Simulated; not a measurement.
All-electron atom: neutral californium in [Hg] 5f10 6p4 7s2 6d2 (not the ground configuration). Method: Dirac Kohn-Sham, XLYP, spin-unpolarised, spherical densities, point nucleus; open shells fill j = l - 1/2 first; computed with a radial shooting solver on a logarithmic mesh with Libxc functionals.

Spin-orbit splittings of the eigenvalues, e(l+1/2) - e(l-1/2), with zeta = 2 splitting/(2l+1) and mean radii in bohr:

| shell | occ. | splitting (eV) | zeta (eV) | <r> j=l-1/2 | <r> j=l+1/2 |
|---|---|---|---|---|---|
| 2p | 6 | 5275 | 3517 | 0.04098 | 0.05208 |
| 3p | 6 | 1236 | 823.9 | 0.1249 | 0.1448 |
| 3d | 10 | 240.7 | 96.26 | 0.1244 | 0.1301 |
| 4p | 6 | 332.3 | 221.6 | 0.2858 | 0.3240 |
| 4d | 10 | 59.53 | 23.81 | 0.3183 | 0.3293 |
| 4f | 14 | 16.31 | 4.661 | 0.3132 | 0.3185 |
| 5p | 6 | 84.46 | 56.30 | 0.6089 | 0.6898 |
| 5d | 10 | 12.51 | 5.005 | 0.7584 | 0.7863 |
| 5f | 10 | 1.661 | 0.4745 | 1.147 | 1.188 |
| 6p | 4 | 13.43 | 8.955 | 1.444 | 1.707 |
| 6d | 2 | 0.6619 | 0.2647 | 2.878 | 3.152 |
| 7p | 0 | 0.7351 | 0.4901 | 5.011 | 6.266 |

Cost: the run behind this needed 0.26 s on one thread (processor not recorded).
